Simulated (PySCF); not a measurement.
## C₆ coefficients of unlike pairs at PBE

Calculated with PySCF 2.14 from the dipole response of each species, C₆(A,B) = (3/π) ∫ α_A(iu) α_B(iu) du, in atomic units, from isotropic polarisabilities. For ions this is the dispersion term alone; charge-induced terms of lower order in 1/R come first.

| species | configuration | basis | relativity | α (bohr³) | C₆ (like pair) |
| --- | --- | --- | --- | --- | --- |
| Ga | [Ar] 3d10 4s2 4p1 (2P) | aug-cc-pV5Z-PP with ECP10MDF (8s7p6d4f3g2h) | core potential | 64.47 | 541.2 |
| La(3+) | [Xe] (1S) | def2-QZVPPD with the def2 core potential (46 electrons) (7s5p4d3f2g) | core potential | 7.659 | 46.46 |
| Pb(2+) | [Xe] 4f14 5d10 6s2 (1S) | aug-cc-pwCVTZ-PP with ECP60MDF (8s7p6d4f1g) | core potential | 13.33 | 92.56 |
| Rn(2+) | [Xe] 4f14 5d10 6s2 6p4 (3P) | def2-QZVPPD with the def2 core potential (60 electrons) (8s7p5d4f1g) | core potential | 15.51 | 133.0 |

Estimate C₆ for Pb(2+) with La(3+).

The integral gives 64.85. The combination rule 2 C_A C_B / (C_A α_B/α_A + C_B α_A/α_B) gives 64.17 and the geometric mean 65.58.

No spin-orbit coupling is included, so Rn(2+), close to jj coupling, stand for model states.

The other pairs:

```json
{"pair": "Rn(2+), Pb(2+)", "C₆": "110.8"}
{"pair": "La(3+), Ga", "C₆": "122.5"}
{"pair": "Rn(2+), Ga", "C₆": "226.0"}
{"pair": "Rn(2+), La(3+)", "C₆": "77.79"}
{"pair": "Pb(2+), Ga", "C₆": "189.1"}
```

Timing: of two of the runs behind this (PySCF), the shorter needed 2.7 s of wall time and the longer 44 s, on one thread of Arm Neoverse N1. The hosts were shared with other jobs. Work shared with other runs, such as the integrals, isn't counted.
